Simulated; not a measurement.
Results of a calculation; reference values are marked as such.
Problem. Excited configurations of No74+: one electron is placed in a higher orbital outside [Ar] 3d9. The ground configuration is [Ar] 3d10. Level of theory: Dirac Kohn-Sham, PBEsol, spin-unpolarised, spherical densities, point nucleus; open shells fill j = l - 1/2 first (a radial shooting solver on a logarithmic mesh with Libxc functionals). Excitation = E - E(ground); binding = E(ion) - E, where the ion is the core of charge +75; n* = 75/sqrt(2 binding) in atomic units. These energies are relativistic, and a one-electron ion of charge +75 with no core already has n* below n in this formula (Dirac formula, point nucleus: 4s1/2 3.866, 4p1/2 3.866, 5s1/2 4.860, 6s1/2 5.856, 6p1/2 5.856, 6d3/2 5.943, 6f5/2 5.968, 7p1/2 6.853, 7d3/2 6.940). The quantum defect is therefore taken as that value minus n*, so that it holds no relativistic shift of the bare ion.

| outer orbital | excitation (eV) | binding (eV) | n* | quantum defect | eigenvalue (eV) | <r> (bohr) |
|---|---|---|---|---|---|---|
| 4p1/2 | 3494.8 | 6186.4 | 3.517 | 0.349 | -6137.9 | 0.2345 |
| 5s1/2 | 5843.0 | 3838.2 | 4.465 | 0.395 | -3813.8 | 0.3985 |
| 6s1/2 | 7115.2 | 2566.0 | 5.461 | 0.395 | -2549.6 | 0.5959 |
| 6p1/2 | 7163.4 | 2517.8 | 5.513 | 0.343 | -2501.3 | 0.5944 |
| 6d3/2 | 7386.6 | 2294.6 | 5.775 | 0.167 | -2279.0 | 0.6265 |
| 6f5/2 | 7481.1 | 2200.1 | 5.898 | 0.071 | -2183.9 | 0.6138 |
| 7p1/2 | 7875.2 | 1805.9 | 6.510 | 0.344 | -1794.8 | 0.8340 |
| 7d3/2 | 8011.9 | 1669.2 | 6.771 | 0.169 | -1658.6 | 0.8765 |

Estimate the row for 4s1/2.

Solution. excitation (eV) 3319.4; binding (eV) 6361.8; n* 3.468; quantum defect 0.398; eigenvalue (eV) -6314.8; <r> (bohr) 0.2404. The Delta-SCF ionisation energy is 9681.2 eV (NIST Atomic Spectra Database: 9680 eV, theoretical). Self-interaction in the functional shifts the binding energies and quantum defects, so they are the method's values and not measured ones. Spin polarisation and multiplet splitting are left out, so open shells lie too high by an amount that depends on their filling.

Beside tabulated values, note that spin-unpolarised runs miss the spin-polarisation part of the exchange energy of open shells.

Run times: 11 timed runs behind this took 0.08 to 0.1 s of wall time each (median 0.09 s), on one thread (processor not recorded).
